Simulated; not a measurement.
All-electron atom: No IV in [Rn] 5f13. Calculated with a radial shooting solver on a logarithmic mesh with Libxc functionals: non-relativistic Kohn-Sham, PBEsol, spin-polarised, spherical densities, point nucleus; open shells are filled with parallel spins first (spin-orbit coupling, left out, can overturn this in heavy ions); relativity is left out, which matters for an element this heavy.

Unscreened Slater integrals over Kohn-Sham orbitals (eV). They are taken over the spin-up orbitals.

| integral | value |
|---|---|
| F0(5f,5f) | 26.289 |
| F2(5f,5f) | 13.177 |
| F4(5f,5f) | 8.6660 |
| F6(5f,5f) | 6.3896 |
| F0(5f,6p) | 17.994 |
| F2(5f,6p) | 6.9513 |
| G2(5f,6p) | 3.4814 |
| G4(5f,6p) | 2.7141 |
| F0(5f,6s) | 19.531 |
| G3(5f,6s) | 3.9083 |
| F0(6p,6p) | 15.230 |
| F2(6p,6p) | 8.3800 |
| F0(6p,6s) | 15.998 |
| G1(6p,6s) | 11.072 |
| F0(6s,6s) | 16.933 |

Derived for the open shells (J is the average intra-shell exchange parameter used in DFT+U). 5f: F4/F2 = 0.658, F6/F2 = 0.485, J = (286 F2 + 195 F4 + 250 F6)/6435 = 1.096 eV.

The calculation behind this took 0.29 s on one thread (processor not recorded).
